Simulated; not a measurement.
Reactions of CH3F2GaO, SMILES `C[O][Ga]([F])[F]`.

Isolated molecules relaxed with PBE0-D4/def2-TZVP; ΔE leaves out vibrations. CCSD(T)/CBS is the MP2 limit (def2-TZVPP, def2-QZVPP) plus CCSD(T) − MP2 in def2-TZVPP, frozen cores. This one scheme is used for every species, atoms too. No spin–orbit coupling; open shells (•) take unrestricted orbitals. Spin–orbit coupling would lower the free atoms: a little for F. Elements past krypton have def2 core potentials. For Ga, Te outer-core shells are correlated without core-valence functions, so the limit isn't a true one: a few kJ/mol of doubt a bond, and 10 to 20 or more in all where bonds break to atoms. Scalar relativity is left out up to krypton. One conformer a species, not always the lowest.

Question: Order these by ΔE at CCSD(T)/CBS, lowest first. (Estimate.)
A. `C[O][Ga]([F])[F]` + CH₃NH₂ → `C[NH][Ga]([F])[F]` + CH₃OH
B. `C[O][Ga]([F])[F]` + `N=C=O` → `O=C=[N][Ga]([F])[F]` + CH₃OH
C. `C[O][Ga]([F])[F]` → F• + `C[O][Ga][F]`•
D. `C[O][Ga]([F])[F]` → `[F][GaH][F]` + `C=O`
E. `C[O][Ga]([F])[F]` + `OC(F)[TeH]` → `COC(F)[TeH]` + `[OH][Ga]([F])[F]`
F. `C[O][Ga]([F])[F]` + CH₄ → `C[O][Ga]([CH3])[F]` + H–F
G. `C[O][Ga]([F])[F]` → `[CH2]` (triplet) + `[OH][Ga]([F])[F]`

Answer: B (-21.9 kJ/mol), E (-13.7 kJ/mol), A (-0.1 kJ/mol), F (+66.8 kJ/mol), D (+142.4 kJ/mol), G (+372.9 kJ/mol), C (+542.7 kJ/mol).

Largest T1 diagnostic: 0.018, for `N=C=O`.

Wall times of runs on species here (2 to 11 atoms): PBE0-D4/def2-TZVPP single point (16 runs), 0.15 to 10 s each on 2 to 4 threads; PBE0-D4/def2-TZVP vibrational analysis (16 runs), 1.2 s to 5.2 min each on 2 to 4 threads, plus one NVIDIA H100 GPU for one of the runs. They ran on various AMD EPYC and Arm Neoverse processors (where recorded). Some hosts and some GPUs were shared, and the program was a development build.
